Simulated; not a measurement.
Cu(hfac)(PH3) (C5H4CuF6O2P). Charge 0, multiplicity 1. Geometry PBE-D4/def2-SVP; atoms count from 1.

```xyz
19

Cu    0.720   -0.302   -1.584
O     1.218    0.915   -0.112
C     0.546    0.981    0.962
C     1.119    1.991    1.982
F     1.226    3.212    1.418
F     2.352    1.602    2.372
F     0.354    2.112    3.090
C    -0.611    0.256    1.320
C    -1.204   -0.716    0.487
C    -2.444   -1.471    1.017
F    -3.453   -1.396    0.126
F    -2.893   -0.984    2.196
F    -2.143   -2.776    1.197
O    -0.847   -1.085   -0.673
H    -1.065    0.451    2.297
P     1.573   -0.631   -3.525
H     2.989   -0.556   -3.737
H     1.196    0.251   -4.589
H     1.367   -1.856   -4.243
```

Single mean-field runs in def2-TZVP are fitted with def2-universal-jkfit.

Q: Estimate the Mulliken populations from the PBE0/def2-TZVP orbitals of the program.

A: 
```tsv
atom	charge (e)	d electrons
Cu1	0.16	9.83
O2	-0.42	–
C3	0.36	–
C4	0.45	–
F5	-0.15	–
F6	-0.15	–
F7	-0.16	–
C8	-0.50	–
C9	0.36	–
C10	0.45	–
F11	-0.15	–
F12	-0.16	–
F13	-0.15	–
O14	-0.42	–
H15	0.17	–
P16	-0.05	–
H17	0.12	–
H18	0.12	–
H19	0.12	–
```
Mulliken values and Mayer orders depend strongly on the basis.

Q: And the Mayer bond orders between bonded heavy atoms (over 0.3)?

A: Cu1–O2 0.45 (1.97 Å); Cu1–O14 0.45 (1.97 Å); Cu1–P16 0.94 (2.15 Å); O2–C3 1.47 (1.27 Å); C3–C4 1.02 (1.55 Å); C3–C8 1.30 (1.41 Å); C4–F5 1.15 (1.35 Å); C4–F6 1.15 (1.35 Å); C4–F7 1.14 (1.35 Å); C8–C9 1.30 (1.41 Å); C9–C10 1.02 (1.55 Å); C9–O14 1.48 (1.27 Å); C10–F11 1.16 (1.35 Å); C10–F12 1.14 (1.35 Å); C10–F13 1.15 (1.35 Å).
